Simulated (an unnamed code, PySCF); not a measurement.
This unnamed-code input computes a PBE0/def2-TZVPD energy:

Unnamed-code input:
```yaml
crystal:
  periodic: [false, false, false]
  atoms:
    - {symbol: N, position_ang: [-0.00000000, -0.00000000, -0.67553031]}
    - {symbol: O, position_ang: [0.00000000, 0.00000000, 0.59108902]}
basis:
  gaussian:
    orbitals: def2-TZVPD
hamiltonian:
  xc: {name: PBE0}
total_charge: -1
magnetization: {spin_polarized: true, initial_magnetization: 2}
output: {forces: true}
```

Problem. Write the same calculation for PySCF and say what it gives.

Solution. 
```python
from pyscf import gto, scf, dft

mol = gto.M(
    atom='''
    N    -0.00000000   -0.00000000   -0.67553031
    O     0.00000000    0.00000000    0.59108902
    ''',
    basis='def2-tzvpd',
    charge=-1,
    spin=2,
    symmetry='C2v',
    verbose=4,
)

mf = dft.UKS(mol, xc='pbe0').density_fit(auxbasis='def2-universal-jkfit')
mf.grids.level = 3
mf.conv_tol = 1e-9
mf.max_cycle = 100
mf.max_memory = 1500
mf.kernel()
if not mf.converged:
    mf = mf.newton()
    mf.kernel(mf.make_rdm1())
mf.analyze()
```
It gives -129.80900 Eh, and the unnamed code -129.80900 Eh, a difference of 0.01 mEh, from the treatment of integrals and grids.
